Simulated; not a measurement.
Calculated with an electronic-structure code (gas phase, PBE0-D4/def2-TZVP geometries, no zero-point term in ΔE). CCSD(T)/CBS is the MP2 limit (def2-TZVPP, def2-QZVPP) plus CCSD(T) − MP2 in def2-TZVPP, frozen cores. This one scheme is used for every species. Functionals use def2-TZVPP. B3LYP here is the variant with VWN-RPA as its local correlation; programs differ in this. HSE06 is defined as in plane-wave codes. One conformer a species, not always the lowest. Close contacts that the SMILES don't draw, and that count in the energies: H···Al 1.92 Å in `B[S][Al]([F])[F]`.

Consider the ligand exchange at the Al–S bond: `B[S][Al]([F])[F]` + ethanol → `CC[O][Al]([F])[F]` + `BS`.

`B[S][Al]([F])[F]`:

Z-matrix (Å, degrees):
```
Al
S 1 2.187
B 1 2.317 2 45.8
F 1 1.639 2 120.1 3 96.9
F 1 1.639 2 120.1 3 -96.9
H 1 1.924 2 78.3 3 0.0
H 3 1.187 1 169.5 2 -180.0
```

`CCO`:

Cartesian coordinates in Å:
```
C -0.743 -0.082 0.524
C 0.394 -0.317 -0.446
O 0.969 0.884 -0.918
H -1.195 -1.030 0.829
H -1.516 0.540 0.068
H -0.390 0.421 1.430
H 0.031 -0.836 -1.337
H 1.157 -0.961 0.013
H 1.294 1.380 -0.162
```

`CC[O][Al]([F])[F]`:

Cartesian coordinates in Å:
```
C -0.396 1.344 -0.004
C 0.262 0.378 0.956
O 0.775 -0.761 0.310
Al 0.288 -1.846 -0.850
F 1.334 -2.993 -1.362
F -1.214 -1.837 -1.509
H -0.764 2.224 0.530
H -1.245 0.876 -0.509
H 0.318 1.681 -0.760
H -0.454 0.068 1.727
H 1.096 0.867 1.470
```

`BS`:

Z-matrix (Å, degrees):
```
B
S 1 1.765
H 1 1.192 2 115.8
H 1 1.190 2 121.4 3 -180.0
H 2 1.344 1 99.2 3 180.0
```

**Question.** Is it downhill or uphill in electronic energy at CCSD(T)/CBS, and by how much? (An estimate is asked.)

**Answer.** The program gave: Downhill: ΔE = -0.21 eV.

**Question.** What do these levels give: revPBE-D4, r2SCAN-D4, HSE06-D4, CAM-B3LYP-D4, ωB97X-V, PBE-QIDH, BLYP, r2SCAN, B3LYP, BHLYP, HF/def2-SVP, SCS-MP2/def2-TZVPP? (Best estimate.)

**Answer.** The program gave: revPBE-D4 -0.15, r2SCAN-D4 -0.18, HSE06-D4 -0.14, CAM-B3LYP-D4 -0.40, ωB97X-V -0.27, PBE-QIDH -0.17, BLYP -0.39, r2SCAN -0.18, B3LYP -0.37, BHLYP -0.41, HF/def2-SVP -0.52, SCS-MP2/def2-TZVPP -0.32 eV.

Largest T1 diagnostic among the species: 0.015.

In def2-TZVPP, CCSD(T) changes the Hartree–Fock value by +0.27 eV (the triples alone add +0.06 eV) and MP2 changes it by +0.28 eV. Leaving LDA and LC-ωPBE aside and taking each functional with its dispersion term where it has one, the values, not all of them listed here, spread over 0.27 eV, from BHLYP-D4 to PBE-D4. LDA lies +0.04 eV from PBE without D4.

Wall times of runs on species here (5 to 11 atoms): revPBE-D4/def2-TZVPP single point (4 runs), 0.55 to 2.6 s each; BHLYP-D4/def2-TZVPP single point (4 runs), 0.66 to 4 s each; CCSD(T)/def2-SVP single point (4 runs), 0.3 to 6.5 s each; r2SCAN-D4/def2-TZVPP single point (4 runs), 1.2 to 6 s each; MP2/def2-QZVPP single point (3 runs), 15 to 22 s each; PBE0-D4/def2-TZVP vibrational analysis (4 runs), 8 s to 2.4 min each. They ran on 2 to 4 threads of various AMD EPYC, Arm Neoverse and Intel Xeon processors (where recorded). Some hosts were shared with other jobs. The program was a development build.
